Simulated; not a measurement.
All-electron atom: neutral livermorium in [Rn] 5f14 6d9.5 7s2 7p4 7d0.5 (fractional occupations, a model configuration). Method: Dirac Kohn-Sham, LDA (Slater exchange, Perdew-Zunger correlation), spin-unpolarised, spherical densities, finite nucleus; open shells fill j = l - 1/2 first; Fermi nuclear charge, rms radius 6.12 fm (estimated from 0.836 A^(1/3) + 0.57 fm); computed with a radial shooting solver on a logarithmic mesh with Libxc functionals.

Normalised radial functions P(r) = r R(r) (large component), r in bohr:

```
   r/bohr * 7s1/2 (the largest magnitude, 0.845, reaches the edge; | marks zero)
 0.000626                             | *
0.0008972                             | *
 0.001296                             |  *
 0.001858                             |  *
 0.002685                             |  *
 0.003848                             |  *
  0.00556                             | *
 0.007969                             |*
  0.01151                            *|
   0.0165                          *  |
  0.02384                         *   |
  0.03418                           * |
  0.04938                             | *
  0.07078                             |    *
   0.1023                             |*
   0.1466                       *     |
   0.2118                         *   |
   0.3035                             |        *
   0.4386                             |   *
   0.6286                *            |
   0.9083                       *     |
    1.312                             |                   *
    1.881                             |                          *
    2.718                             |               *
    3.895                             |    *
    5.628                             |*
    8.067                             *
    11.66                             *
    16.71                             *
    24.14                             *
     34.6                             *
```

7s1/2: eigenvalue -23.637 eV, 6 radial nodes at r = 0.00924, 0.0416, 0.109, 0.235, 0.473, 0.989 bohr, <r> = 1.95 bohr, 90 % of the charge inside 2.80 bohr.

The calculation behind this took 0.32 s on one thread (processor not recorded).
